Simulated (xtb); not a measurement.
xtb input:

```bash
xtb mol.xyz --gfn 2 --ohess tight --chrg 0 --uhf 0
```
mol.xyz:
```
11

Br     1.81730336     0.10921852    -0.04520122
C     -0.12223371    -0.04496524     0.01568581
C     -0.89327368     1.09470097    -0.02130736
C     -2.30982559     0.95655824    -0.03080887
N     -2.86111094    -0.21855902     0.00432215
C     -2.12661725    -1.33554082     0.05155787
C     -0.70052520    -1.27274883     0.08378200
H     -0.45935208     2.09965069    -0.04975106
H     -2.89515705     1.84756427    -0.07673655
H     -2.61396791    -2.28319805     0.10414889
H     -0.07866026    -2.19783502     0.10276422
```

Which total energy does the run end on?

-19.73086 Eh (GFN2-xTB).
